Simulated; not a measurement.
Method: B3LYP-D3(BJ)/def2-SVP run with an electronic-structure code. No frequencies were computed at this level.

Input:
```yaml
crystal:
  periodic: [false, false, false]
  atoms:
    - { symbol: N, position_ang: [-0.0014, 1.1558, 1.349] }
    - { symbol: B, position_ang: [0.0026, 0.8735, -1.3596] }
    - { symbol: N, position_ang: [-0.0012, -1.1556, 1.3491] }
    - { symbol: B, position_ang: [0.0033, -0.8733, -1.3594] }
    - { symbol: B, position_ang: [0.922, 1.4035, 0.1608] }
    - { symbol: B, position_ang: [0.9228, -1.4023, 0.16] }
    - { symbol: B, position_ang: [-0.9301, 1.393, 0.1585] }
    - { symbol: B, position_ang: [-0.9288, -1.3948, 0.1589] }
    - { symbol: B, position_ang: [1.062, -0.0004, 1.3087] }
    - { symbol: B, position_ang: [1.4101, 0.0008, -0.7745] }
    - { symbol: B, position_ang: [-1.0514, 0.0006, 1.3285] }
    - { symbol: B, position_ang: [-1.4075, -0.0005, -0.7869] }
    - { symbol: H, position_ang: [0.0054, 1.5694, -2.3074] }
    - { symbol: H, position_ang: [0.0065, -1.569, -2.3079] }
    - { symbol: H, position_ang: [1.641, 2.3228, 0.3085] }
    - { symbol: H, position_ang: [1.6418, -2.3216, 0.3079] }
    - { symbol: H, position_ang: [-1.6548, 2.3067, 0.3078] }
    - { symbol: H, position_ang: [-1.6531, -2.309, 0.3084] }
    - { symbol: H, position_ang: [1.9029, -0.0001, 2.1283] }
    - { symbol: H, position_ang: [2.4718, 0.0011, -1.2812] }
    - { symbol: H, position_ang: [-1.898, 0.0001, 2.1417] }
    - { symbol: H, position_ang: [-2.466, -0.0007, -1.2994] }
basis:
  gaussian: { orbitals: def2-svp }
hamiltonian:
  xc: b3lyp
  dispersion: d3bj
relax:
  max_steps: 150
```

Output:

```
Functional definition: B3LYP
2492 factors; integrals over basis functions are off by at most 4.1e-4 eV
mean field evaluation 1: about -9893.0402 eV, gradient 5.2e1 eV
mean field evaluation 2: about -9887.5604 eV, gradient 7.3e1 eV
mean field evaluation 4: about -9900.4269 eV, gradient 8.2e0 eV
mean field evaluation 8: about -9900.8284 eV, gradient 3.1e-1 eV
mean field evaluation 16: about -9900.8287 eV, gradient 8.5e-5 eV
mean field -9900.82871386 eV, -363.8487442115 hartree, gradient 3.2e-5 eV, S^2 0.000000; 0 other end points of the search recorded, 0 dependent functions left out
reference -9900.82905256 eV, -363.8487566587 hartree; 37, 37 occupied and 181, 181 virtual orbitals, 2492 factors
relax step   1: F+E_penalty+E_count = -9902.45726753 eV  Δ(F+E_penalty+E_count) = +0.000e0 eV  max|allowed force component| = 7.195e-1 eV/Å  Δτ_max = 0.0000 Å  (31 SCF iters, accepted)
these checks for a lower state are left out or cut short: starts, cluster_reference, orbital_swaps, neighbouring_geometries, increment
2492 factors; integrals over basis functions are off by at most 4.2e-4 eV
mean field -9900.99826071 eV, -363.8549749436 hartree, gradient 1.5e-5 eV, S^2 0.000000; 0 other end points of the search recorded, 0 dependent functions left out
reference -9900.99860223 eV, -363.8549874941 hartree; 37, 37 occupied and 181, 181 virtual orbitals, 2492 factors
relax step   2: F+E_penalty+E_count = -9902.61910190 eV  Δ(F+E_penalty+E_count) = -1.618e-1 eV  max|allowed force component| = 4.373e-1 eV/Å  Δτ_max = 0.0778 Å  (34 SCF iters, accepted)
these checks for a lower state are left out or cut short: starts, cluster_reference, orbital_swaps, neighbouring_geometries, increment
2492 factors; integrals over basis functions are off by at most 4.6e-4 eV
mean field evaluation 32: about -9900.9629 eV, gradient 1.4e-5 eV
mean field -9900.96292660 eV, -363.8536764390 hartree, gradient 1.6e-5 eV, S^2 0.000000; 0 other end points of the search recorded, 0 dependent functions left out
reference -9900.96327008 eV, -363.8536890614 hartree; 37, 37 occupied and 181, 181 virtual orbitals, 2492 factors
relax step   3: F+E_penalty+E_count = -9902.57602990 eV  Δ(F+E_penalty+E_count) = +4.307e-2 eV  max|allowed force component| = 1.273e0 eV/Å  Δτ_max = 0.0882 Å  (34 SCF iters, rejected (line search))
these checks for a lower state are left out or cut short: starts, cluster_reference, orbital_swaps, neighbouring_geometries, increment
2492 factors; integrals over basis functions are off by at most 4.4e-4 eV
mean field -9901.04485934 eV, -363.8566874114 hartree, gradient 2.2e-5 eV, S^2 0.000000; 0 other end points of the search recorded, 0 dependent functions left out
reference -9901.04520173 eV, -363.8566999940 hartree; 37, 37 occupied and 181, 181 virtual orbitals, 2492 factors
relax step   4: F+E_penalty+E_count = -9902.66161195 eV  Δ(F+E_penalty+E_count) = -4.251e-2 eV  max|allowed force component| = 1.670e-1 eV/Å  Δτ_max = 0.0422 Å  (35 SCF iters, accepted)
these checks for a lower state are left out or cut short: starts, cluster_reference, orbital_swaps, neighbouring_geometries, increment
2492 factors; integrals over basis functions are off by at most 4.4e-4 eV
mean field -9901.04538690 eV, -363.8567067988 hartree, gradient 1.7e-5 eV, S^2 0.000000; 0 other end points of the search recorded, 0 dependent functions left out
reference -9901.04572920 eV, -363.8567193783 hartree; 37, 37 occupied and 181, 181 virtual orbitals, 2492 factors
relax step   5: F+E_penalty+E_count = -9902.66423457 eV  Δ(F+E_penalty+E_count) = -2.623e-3 eV  max|allowed force component| = 1.705e-1 eV/Å  Δτ_max = 0.0318 Å  (36 SCF iters, accepted)
these checks for a lower state are left out or cut short: starts, cluster_reference, orbital_swaps, neighbouring_geometries, increment
2492 factors; integrals over basis functions are off by at most 4.4e-4 eV
mean field -9901.04449632 eV, -363.8566740709 hartree, gradient 1.4e-5 eV, S^2 0.000000; 0 other end points of the search recorded, 0 dependent functions left out
reference -9901.04483849 eV, -363.8566866452 hartree; 37, 37 occupied and 181, 181 virtual orbitals, 2492 factors
relax step   6: F+E_penalty+E_count = -9902.66346289 eV  Δ(F+E_penalty+E_count) = +7.717e-4 eV  max|allowed force component| = 6.863e-2 eV/Å  Δτ_max = 0.0316 Å  (34 SCF iters, rejected (line search))
these checks for a lower state are left out or cut short: starts, cluster_reference, orbital_swaps, neighbouring_geometries, increment
2492 factors; integrals over basis functions are off by at most 4.4e-4 eV
mean field -9901.04720223 eV, -363.8567735112 hartree, gradient 1.6e-5 eV, S^2 0.000000; 0 other end points of the search recorded, 0 dependent functions left out
reference -9901.04754464 eV, -363.8567860946 hartree; 37, 37 occupied and 181, 181 virtual orbitals, 2492 factors
relax step   7: F+E_penalty+E_count = -9902.66628912 eV  Δ(F+E_penalty+E_count) = -2.055e-3 eV  max|allowed force component| = 1.912e-2 eV/Å  Δτ_max = 0.0126 Å  (34 SCF iters, accepted)
these checks for a lower state are left out or cut short: starts, cluster_reference, orbital_swaps, neighbouring_geometries, increment
2492 factors; integrals over basis functions are off by at most 4.4e-4 eV
mean field evaluation 64: about -9901.0473 eV, gradient 1.3e-4 eV
mean field -9901.04731830 eV, -363.8567777766 hartree, gradient 1.3e-5 eV, S^2 0.000000; 0 other end points of the search recorded, 0 dependent functions left out
reference -9901.04766065 eV, -363.8567903577 hartree; 37, 37 occupied and 181, 181 virtual orbitals, 2492 factors
relax step   8: F+E_penalty+E_count = -9902.66638307 eV  Δ(F+E_penalty+E_count) = -9.395e-5 eV  max|allowed force component| = 1.092e-2 eV/Å  Δτ_max = 0.0031 Å  (29 SCF iters, accepted)
these checks for a lower state are left out or cut short: starts, cluster_reference, orbital_swaps, neighbouring_geometries, increment
2492 factors; integrals over basis functions are off by at most 4.4e-4 eV
mean field -9901.04740105 eV, -363.8567808175 hartree, gradient 1.9e-5 eV, S^2 0.000000; 0 other end points of the search recorded, 0 dependent functions left out
reference -9901.04774342 eV, -363.8567933995 hartree; 37, 37 occupied and 181, 181 virtual orbitals, 2492 factors
relax step   9: F+E_penalty+E_count = -9902.66638521 eV  Δ(F+E_penalty+E_count) = -2.134e-6 eV  max|allowed force component| = 1.237e-2 eV/Å  Δτ_max = 0.0027 Å  (27 SCF iters, accepted)
these checks for a lower state are left out or cut short: starts, cluster_reference, orbital_swaps, neighbouring_geometries, increment
2492 factors; integrals over basis functions are off by at most 4.4e-4 eV
mean field -9901.04738136 eV, -363.8567800940 hartree, gradient 7.6e-5 eV, S^2 0.000000; 0 other end points of the search recorded, 0 dependent functions left out
reference -9901.04772374 eV, -363.8567926761 hartree; 37, 37 occupied and 181, 181 virtual orbitals, 2492 factors
relax step  10: F+E_penalty+E_count = -9902.66640223 eV  Δ(F+E_penalty+E_count) = -1.702e-5 eV  max|allowed force component| = 1.069e-3 eV/Å  Δτ_max = 0.0012 Å  (24 SCF iters, accepted)
2492 factors; integrals over basis functions are off by at most 4.4e-4 eV
mean field evaluation 96: about -9901.0474 eV, gradient 8.6e-5 eV
mean field -9901.04738136 eV, -363.8567800940 hartree, gradient 7.6e-5 eV, S^2 0.000000; 1 other end points of the search recorded, 0 dependent functions left out
reference -9901.04772374 eV, -363.8567926761 hartree; 37, 37 occupied and 181, 181 virtual orbitals, 2492 factors
Total energy: -9902.66674460 eV, -363.9162905956 hartree
Atom 0 at    -0.001276     1.175553     1.360282 Å, force     0.000217    -0.001046     0.000957 eV/Å
Atom 1 at     0.000619     0.870976    -1.328871 Å, force     0.000201     0.000076     0.000107 eV/Å
Atom 2 at    -0.000544    -1.175659     1.360192 Å, force     0.000299     0.001069     0.000918 eV/Å
Atom 3 at     0.001161    -0.870873    -1.328937 Å, force     0.000241    -0.000059     0.000075 eV/Å
Atom 4 at     0.918678     1.447238     0.163132 Å, force    -0.000001    -0.000169    -0.000877 eV/Å
Atom 5 at     0.919606    -1.446657     0.162989 Å, force    -0.000096     0.000001    -0.000685 eV/Å
Atom 6 at    -0.919944     1.446482     0.161878 Å, force    -0.000028    -0.000062    -0.000595 eV/Å
Atom 7 at    -0.919010    -1.447090     0.161792 Å, force    -0.000180     0.000237    -0.000706 eV/Å
Atom 8 at     1.108597     0.000273     1.272535 Å, force    -0.000162     0.000152    -0.000173 eV/Å
Atom 9 at     1.414828     0.000477    -0.717766 Å, force     0.000472     0.000031     0.000143 eV/Å
Atom 10 at    -1.110014    -0.000373     1.271505 Å, force    -0.000272    -0.000179    -0.000826 eV/Å
Atom 11 at    -1.413879    -0.000419    -0.719885 Å, force    -0.000366    -0.000044     0.000640 eV/Å
Atom 12 at     0.001179     1.551132    -2.314748 Å, force    -0.000117    -0.000045     0.000194 eV/Å
Atom 13 at     0.002130    -1.550950    -2.314869 Å, force    -0.000099     0.000040     0.000201 eV/Å
Atom 14 at     1.714425     2.329922     0.296543 Å, force     0.000056     0.000228     0.000291 eV/Å
Atom 15 at     1.715878    -2.328872     0.296362 Å, force     0.000087    -0.000206     0.000243 eV/Å
Atom 16 at    -1.716529     2.328541     0.294427 Å, force    -0.000018     0.000348     0.000079 eV/Å
Atom 17 at    -1.715072    -2.329636     0.294247 Å, force     0.000000    -0.000380     0.000111 eV/Å
Atom 18 at     2.007633     0.000541     2.053970 Å, force     0.000267    -0.000017     0.000089 eV/Å
Atom 19 at     2.491781     0.000851    -1.236487 Å, force     0.000020    -0.000016    -0.000184 eV/Å
Atom 20 at    -2.010232    -0.000700     2.051578 Å, force    -0.000292     0.000017     0.000171 eV/Å
Atom 21 at    -2.490116    -0.000756    -1.240068 Å, force    -0.000229     0.000024    -0.000174 eV/Å
Dipole moment:    -0.000017     0.000001    -0.004213 e Å
```

Cost: very roughly 6 core-minutes.
